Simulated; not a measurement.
Nudged elastic band run: BH$_{6}$NSiTe

input.yaml

```yaml
crystal:
  periodic: [false, false, false]
  atoms:
    - { symbol: B, position_ang: [-1.624214, 1.061246, -0.963778] }
    - { symbol: Te, position_ang: [-1.502865, -1.04723, -1.03262] }
    - { symbol: Si, position_ang: [0.664376, -1.23935, 0.313194] }
    - { symbol: "N", position_ang: [1.327277, 0.243791, 0.883443] }
    - { symbol: H, position_ang: [-2.561404, 1.570813, -1.518243] }
    - { symbol: H, position_ang: [-0.784726, 1.708547, -0.393569] }
    - { symbol: H, position_ang: [0.355103, -2.106213, 1.482434] }
    - { symbol: H, position_ang: [1.659207, -1.890552, -0.581464] }
    - { symbol: H, position_ang: [0.829646, 0.755908, 1.604096] }
    - { symbol: H, position_ang: [1.720801, 0.891739, 0.209506] }
basis:
  gaussian: { orbitals: def2-SVP }
hamiltonian:
  xc: r2scanh
  dispersion: d4
neb:
  order_check: false
  images: 5
  f_tol: 0.05
  max_iterations: 60
  final_atoms:
    - { symbol: B, position_ang: [-1.92324811, 1.27144084, -1.00035606] }
    - { symbol: Te, position_ang: [-1.72620623, -0.02864241, 0.66338117] }
    - { symbol: Si, position_ang: [0.17639149, -1.48965932, -0.34865727] }
    - { symbol: "N", position_ang: [1.62795108, -0.33347357, 0.56276254] }
    - { symbol: H, position_ang: [-1.24114297, 1.09907069, -1.97924117] }
    - { symbol: H, position_ang: [-2.71711019, 2.17421078, -0.92775103] }
    - { symbol: H, position_ang: [0.21988355, -2.38652813, 0.89248427] }
    - { symbol: H, position_ang: [2.53490016, -0.80454321, 0.55259716] }
    - { symbol: H, position_ang: [1.39903042, -0.10033937, 1.53099569] }
    - { symbol: H, position_ang: [1.73275179, 0.5471627, 0.05678369] }
  initial_path:
    images:
      - { positions_ang: [[-1.624214, 1.061246, -0.963778], [-1.502865, -1.04723, -1.03262], [0.664376, -1.23935, 0.313194], [1.327277, 0.243791, 0.883443], [-2.561404, 1.570813, -1.518243], [-0.784726, 1.708547, -0.393569], [0.355103, -2.106213, 1.482434], [1.659207, -1.890552, -0.581464], [0.829646, 0.755908, 1.604096], [1.720801, 0.891739, 0.209506]] }
      - { positions_ang: [[-1.60119684, 1.061003, -0.99136337], [-1.66162706, -0.88035568, -0.56608982], [0.56061069, -1.2534968, 0.25037148], [1.40277818, 0.15640766, 0.84543163], [-2.28486332, 1.35442439, -1.75589204], [-0.9197853, 1.85855192, -0.48228371], [0.43974596, -2.24807531, 1.28533402], [1.61921103, -1.54270948, -0.47363169], [0.9451704, 0.56743073, 1.66880989], [1.58315726, 0.87551856, 0.22231261]] }
      - { positions_ang: [[-1.57817967, 1.06076001, -1.01894874], [-1.82038913, -0.71348135, -0.09955965], [0.45684538, -1.2676436, 0.18754897], [1.47827935, 0.06902431, 0.80742027], [-2.00832263, 1.13803579, -1.99354109], [-1.0548446, 2.00855684, -0.57099842], [0.52438893, -2.38993762, 1.08823404], [1.57921505, -1.19486696, -0.36579939], [1.0606948, 0.37895345, 1.73352378], [1.44551352, 0.85929812, 0.23511923]] }
      - { positions_ang: [[-1.55516251, 1.06051701, -1.04653411], [-1.97915119, -0.54660703, 0.36697053], [0.35308007, -1.2817904, 0.12472645], [1.55378053, -0.01835903, 0.7694089], [-1.73178195, 0.92164718, -2.23119013], [-1.1899039, 2.15856177, -0.65971313], [0.60903189, -2.53179993, 0.89113407], [1.53921908, -0.84702443, -0.25796708], [1.17621919, 0.19047618, 1.79823767], [1.30786978, 0.84307769, 0.24792584]] }
      - { positions_ang: [[-1.67785771, 1.13082496, -1.03114142], [-1.8948362, -0.37395216, 0.46577407], [0.29418388, -1.35108004, -0.03306812], [1.57850405, -0.12339721, 0.70052678], [-1.56823562, 0.98078835, -2.14720715], [-1.69897266, 2.1637781, -0.7490591], [0.47931578, -2.483376, 0.89158413], [1.87111277, -0.83286403, 0.012221], [1.2504896, 0.09353766, 1.70915701], [1.44949711, 0.74443936, 0.18421179]] }
      - { positions_ang: [[-1.80055291, 1.2011329, -1.01574874], [-1.81052121, -0.20129729, 0.56457762], [0.23528768, -1.42036968, -0.1908627], [1.60322756, -0.22843539, 0.63164466], [-1.40468929, 1.03992952, -2.06322416], [-2.20804142, 2.16899444, -0.83840507], [0.34959966, -2.43495207, 0.8920342], [2.20300647, -0.81870362, 0.28240908], [1.32476001, -0.00340085, 1.62007635], [1.59112445, 0.64580103, 0.12049774]] }
      - { positions_ang: [[-1.92324811, 1.27144084, -1.00035606], [-1.72620623, -0.02864241, 0.66338117], [0.17639149, -1.48965932, -0.34865727], [1.62795108, -0.33347357, 0.56276254], [-1.24114297, 1.09907069, -1.97924117], [-2.71711019, 2.17421078, -0.92775103], [0.21988355, -2.38652813, 0.89248427], [2.53490016, -0.80454321, 0.55259716], [1.39903042, -0.10033937, 1.53099569], [1.73275179, 0.5471627, 0.05678369]] }
```

Run as:

```bash
$ dft run input.yaml --threads 2 --pin off --max-ram 3072MiB --backend cpu --events-out ev --progress --plain --runs-dir out
```

Output, in part (warnings, iteration lines):

```
NEB end point (image 0): max|allowed force component| = 2.568e-2 eV/Å (the criterion of neb.relax_end_points is 1.000e-2)
NEB end point (image 6): max|allowed force component| = 1.221e-2 eV/Å (the criterion of neb.relax_end_points is 1.000e-2)
NEB iter   1: max|band force component| = 6.370e0 eV/Å  barrier→ = 4.7859 eV  barrier← = 3.6323 eV  Δτ_max = 0.1976 Å  (194 SCF iters)
NEB iter   2: max|band force component| = 3.581e0 eV/Å  barrier→ = 3.6123 eV  barrier← = 2.4586 eV  Δτ_max = 0.2000 Å  (150 SCF iters)
NEB iter   3: max|band force component| = 2.091e0 eV/Å  barrier→ = 2.9025 eV  barrier← = 1.7489 eV  Δτ_max = 0.1975 Å  (148 SCF iters)
NEB iter   4: max|band force component| = 1.524e0 eV/Å  barrier→ = 2.2161 eV  barrier← = 1.0625 eV  Δτ_max = 0.1990 Å  (150 SCF iters)
NEB iter   5: max|band force component| = 6.472e-1 eV/Å  barrier→ = 2.0811 eV  barrier← = 0.9275 eV  Δτ_max = 0.1996 Å  (144 SCF iters)
NEB iter   6: max|band force component| = 7.928e-1 eV/Å  barrier→ = 2.0478 eV  barrier← = 0.8942 eV  Δτ_max = 0.1007 Å  (146 SCF iters)
NEB iter   7: max|band force component| = 1.431e0 eV/Å  barrier→ = 2.1103 eV  barrier← = 0.9566 eV  CI = image 3  Δτ_max = 0.2000 Å  (148 SCF iters)
NEB iter   8: max|band force component| = 1.057e0 eV/Å  barrier→ = 2.5280 eV  barrier← = 1.3743 eV  CI = image 3  Δτ_max = 0.1993 Å  (149 SCF iters)
NEB iter   9: max|band force component| = 9.326e-1 eV/Å  barrier→ = 3.1223 eV  barrier← = 1.9687 eV  CI = image 3  Δτ_max = 0.1004 Å  (153 SCF iters)
NEB iter  10: max|band force component| = 1.035e0 eV/Å  barrier→ = 3.3271 eV  barrier← = 2.1735 eV  CI = image 3  Δτ_max = 0.1003 Å  (149 SCF iters)
NEB iter  11: max|band force component| = 9.239e-1 eV/Å  barrier→ = 3.3055 eV  barrier← = 2.1518 eV  CI = image 3  Δτ_max = 0.1006 Å  (145 SCF iters)
NEB iter  12: max|band force component| = 9.764e-1 eV/Å  barrier→ = 3.2238 eV  barrier← = 2.0702 eV  CI = image 3  Δτ_max = 0.2000 Å  (149 SCF iters)
NEB iter  13: max|band force component| = 8.077e-1 eV/Å  barrier→ = 3.0787 eV  barrier← = 1.9251 eV  CI = image 3  Δτ_max = 0.2000 Å  (149 SCF iters)
NEB iter  14: max|band force component| = 8.877e-1 eV/Å  barrier→ = 2.9291 eV  barrier← = 1.7754 eV  CI = image 3  Δτ_max = 0.2000 Å  (148 SCF iters)
NEB iter  15: max|band force component| = 8.251e-1 eV/Å  barrier→ = 2.7919 eV  barrier← = 1.6383 eV  CI = image 3  Δτ_max = 0.2000 Å  (147 SCF iters)
NEB iter  16: max|band force component| = 7.889e-1 eV/Å  barrier→ = 2.6093 eV  barrier← = 1.4557 eV  CI = image 3  Δτ_max = 0.2000 Å  (145 SCF iters)
NEB iter  17: max|band force component| = 7.502e-1 eV/Å  barrier→ = 2.3144 eV  barrier← = 1.1608 eV  CI = image 3  Δτ_max = 0.2000 Å  (147 SCF iters)
NEB iter  18: max|band force component| = 6.509e-1 eV/Å  barrier→ = 2.0918 eV  barrier← = 0.9381 eV  CI = image 3  Δτ_max = 0.2000 Å  (146 SCF iters)
NEB iter  19: max|band force component| = 7.356e-1 eV/Å  barrier→ = 2.0385 eV  barrier← = 0.8848 eV  CI = image 3  Δτ_max = 0.1970 Å  (147 SCF iters)
NEB iter  20: max|band force component| = 5.770e-1 eV/Å  barrier→ = 2.0023 eV  barrier← = 0.8486 eV  CI = image 3  Δτ_max = 0.1968 Å  (149 SCF iters)
NEB iter  21: max|band force component| = 3.971e-1 eV/Å  barrier→ = 1.9657 eV  barrier← = 0.8121 eV  CI = image 3  Δτ_max = 0.1974 Å  (147 SCF iters)
NEB iter  22: max|band force component| = 3.382e-1 eV/Å  barrier→ = 1.9446 eV  barrier← = 0.7910 eV  CI = image 3  Δτ_max = 0.1986 Å  (144 SCF iters)
NEB iter  23: max|band force component| = 2.898e-1 eV/Å  barrier→ = 1.9272 eV  barrier← = 0.7736 eV  CI = image 3  Δτ_max = 0.1999 Å  (143 SCF iters)
NEB iter  24: max|band force component| = 2.697e-1 eV/Å  barrier→ = 1.9139 eV  barrier← = 0.7602 eV  CI = image 3  Δτ_max = 0.2000 Å  (147 SCF iters)
NEB iter  25: max|band force component| = 2.413e-1 eV/Å  barrier→ = 1.9065 eV  barrier← = 0.7528 eV  CI = image 3  Δτ_max = 0.2000 Å  (144 SCF iters)
NEB iter  26: max|band force component| = 5.077e-1 eV/Å  barrier→ = 1.9009 eV  barrier← = 0.7472 eV  CI = image 3  Δτ_max = 0.1005 Å  (145 SCF iters)
NEB iter  27: max|band force component| = 5.228e-1 eV/Å  barrier→ = 1.8961 eV  barrier← = 0.7425 eV  CI = image 3  Δτ_max = 0.0506 Å  (146 SCF iters)
NEB iter  28: max|band force component| = 5.109e-1 eV/Å  barrier→ = 1.8924 eV  barrier← = 0.7388 eV  CI = image 3  Δτ_max = 0.0501 Å  (152 SCF iters)
NEB iter  29: max|band force component| = 5.081e-1 eV/Å  barrier→ = 1.8880 eV  barrier← = 0.7344 eV  CI = image 3  Δτ_max = 0.1004 Å  (148 SCF iters)
NEB iter  30: max|band force component| = 2.573e-1 eV/Å  barrier→ = 1.8830 eV  barrier← = 0.7293 eV  CI = image 3  Δτ_max = 0.1001 Å  (145 SCF iters)
NEB iter  31: max|band force component| = 2.376e-1 eV/Å  barrier→ = 1.8715 eV  barrier← = 0.7178 eV  CI = image 3  Δτ_max = 0.1000 Å  (148 SCF iters)
NEB iter  32: max|band force component| = 2.711e-1 eV/Å  barrier→ = 1.8554 eV  barrier← = 0.7018 eV  CI = image 3  Δτ_max = 0.1005 Å  (144 SCF iters)
NEB iter  33: max|band force component| = 3.203e-1 eV/Å  barrier→ = 1.8191 eV  barrier← = 0.6655 eV  CI = image 3  Δτ_max = 0.1980 Å  (147 SCF iters)
NEB iter  34: max|band force component| = 4.143e-1 eV/Å  barrier→ = 1.8011 eV  barrier← = 0.6475 eV  CI = image 3  Δτ_max = 0.1005 Å  (142 SCF iters)
NEB iter  35: max|band force component| = 2.599e-1 eV/Å  barrier→ = 1.7784 eV  barrier← = 0.6247 eV  CI = image 3  Δτ_max = 0.1010 Å  (140 SCF iters)
NEB iter  36: max|band force component| = 1.912e-1 eV/Å  barrier→ = 1.7770 eV  barrier← = 0.6233 eV  CI = image 3  Δτ_max = 0.1006 Å  (148 SCF iters)
NEB iter  37: max|band force component| = 1.117e-1 eV/Å  barrier→ = 1.7743 eV  barrier← = 0.6206 eV  CI = image 3  Δτ_max = 0.1003 Å  (143 SCF iters)
NEB iter  38: max|band force component| = 1.028e-1 eV/Å  barrier→ = 1.7735 eV  barrier← = 0.6199 eV  CI = image 3  Δτ_max = 0.1002 Å  (147 SCF iters)
NEB iter  39: max|band force component| = 8.819e-2 eV/Å  barrier→ = 1.7733 eV  barrier← = 0.6196 eV  CI = image 3  Δτ_max = 0.1004 Å  (144 SCF iters)
NEB iter  40: max|band force component| = 1.584e-1 eV/Å  barrier→ = 1.7731 eV  barrier← = 0.6195 eV  CI = image 3  Δτ_max = 0.0501 Å  (136 SCF iters)
NEB iter  41: max|band force component| = 1.137e-1 eV/Å  barrier→ = 1.7731 eV  barrier← = 0.6194 eV  CI = image 3  Δτ_max = 0.0502 Å  (138 SCF iters)
NEB iter  42: max|band force component| = 1.337e-1 eV/Å  barrier→ = 1.7731 eV  barrier← = 0.6194 eV  CI = image 3  Δτ_max = 0.0250 Å  (137 SCF iters)
NEB iter  43: max|band force component| = 2.185e-1 eV/Å  barrier→ = 1.7729 eV  barrier← = 0.6193 eV  CI = image 3  Δτ_max = 0.0251 Å  (152 SCF iters)
NEB iter  44: max|band force component| = 1.635e-1 eV/Å  barrier→ = 1.7730 eV  barrier← = 0.6194 eV  CI = image 3  Δτ_max = 0.0501 Å  (153 SCF iters)
NEB iter  45: max|band force component| = 1.554e-1 eV/Å  barrier→ = 1.7702 eV  barrier← = 0.6166 eV  CI = image 3  Δτ_max = 0.1002 Å  (148 SCF iters)
NEB iter  46: max|band force component| = 1.536e-1 eV/Å  barrier→ = 1.7719 eV  barrier← = 0.6183 eV  CI = image 3  Δτ_max = 0.0996 Å  (142 SCF iters)
NEB iter  47: max|band force component| = 3.232e-1 eV/Å  barrier→ = 1.7835 eV  barrier← = 0.6298 eV  CI = image 3  Δτ_max = 0.0500 Å  (139 SCF iters)
NEB iter  48: max|band force component| = 2.066e-1 eV/Å  barrier→ = 1.7834 eV  barrier← = 0.6298 eV  CI = image 3  Δτ_max = 0.1009 Å  (150 SCF iters)
NEB iter  49: max|band force component| = 2.889e-1 eV/Å  barrier→ = 1.7600 eV  barrier← = 0.6063 eV  CI = image 3  Δτ_max = 0.0998 Å  (148 SCF iters)
NEB iter  50: max|band force component| = 4.217e-1 eV/Å  barrier→ = 1.7331 eV  barrier← = 0.5795 eV  CI = image 3  Δτ_max = 0.1007 Å  (147 SCF iters)
NEB iter  51: max|band force component| = 9.284e-1 eV/Å  barrier→ = 1.6127 eV  barrier← = 0.4590 eV  CI = image 3  Δτ_max = 0.0499 Å  (141 SCF iters)
NEB iter  52: max|band force component| = 9.620e-1 eV/Å  barrier→ = 1.5342 eV  barrier← = 0.3805 eV  CI = image 3  Δτ_max = 0.1003 Å  (144 SCF iters)
NEB iter  53: max|band force component| = 8.815e-1 eV/Å  barrier→ = 1.3819 eV  barrier← = 0.2282 eV  CI = image 3  Δτ_max = 0.2000 Å  (141 SCF iters)
NEB iter  54: max|band force component| = 2.288e0 eV/Å  barrier→ = 1.3240 eV  barrier← = 0.1703 eV  CI = image 4  Δτ_max = 0.0997 Å  (145 SCF iters)
NEB iter  55: max|band force component| = 2.613e0 eV/Å  barrier→ = 1.3601 eV  barrier← = 0.2065 eV  CI = image 4  Δτ_max = 0.0501 Å  (145 SCF iters)
NEB iter  56: max|band force component| = 1.254e0 eV/Å  barrier→ = 1.2657 eV  barrier← = 0.1121 eV  CI = image 4  Δτ_max = 0.0999 Å  (149 SCF iters)
NEB iter  57: max|band force component| = 1.365e0 eV/Å  barrier→ = 1.2187 eV  barrier← = 0.0650 eV  CI = image 5  Δτ_max = 0.1974 Å  (145 SCF iters)
NEB iter  58: max|band force component| = 9.285e-1 eV/Å  barrier→ = 1.5504 eV  barrier← = 0.3967 eV  CI = image 4  Δτ_max = 0.2000 Å  (143 SCF iters)
NEB iter  59: max|band force component| = 1.010e0 eV/Å  barrier→ = 1.3149 eV  barrier← = 0.1613 eV  CI = image 4  Δτ_max = 0.1007 Å  (148 SCF iters)
NEB iter  60: max|band force component| = 9.045e-1 eV/Å  barrier→ = 1.2570 eV  barrier← = 0.1034 eV  CI = image 4  Δτ_max = 0.2000 Å  (145 SCF iters)
Error: NEB band did not converge after 60 iterations: max|band force component| = 9.05e-1 eV/Å (threshold 5.0e-2); raise `neb.max_iterations` in a new run, which can start from the last band evaluated (`neb.initial_path`, with `crystal.atoms` and `neb.final_atoms` set to its first and last images), …
```

It did not converge within its limit. The band didn't meet its force threshold, so its energies are provisional: the largest band force was still 0.90 eV/Å, and over the last iterations the top moved between 1.26 and 1.55 eV. Neighbouring images lie up to 3.7 Å apart, so the band is torn or far too coarse. The orbitals stay closed-shell, which can raise the energy where a bond breaks towards radicals; this wasn't checked here.

Final band (atoms are numbered from 1 in the order of the input):

| image | path coordinate (Å) | energy (eV) | Si3–H8 (Å) | N4–H8 (Å) |
| --- | --- | --- | --- | --- |
| 0 | 0.00 | 0.00 | 1.49 | 2.61 |
| 1 | 3.14 | 0.03 | 1.49 | 2.65 |
| 2 | 6.27 | 0.00 | 1.69 | 2.77 |
| 3 | 9.42 | 0.56 | 2.40 | 1.02 |
| 4 | 12.58 | 1.26 | 2.57 | 1.03 |
| 5 | 16.25 | 1.20 | 2.61 | 1.03 |
| 6 | 19.91 | 1.15 | 2.62 | 1.02 |

Run time: 8.3 min on 2 threads of AMD EPYC 9R45 96-Core Processor (Zen 5), with other jobs on the host, peak memory 0.3 GiB.
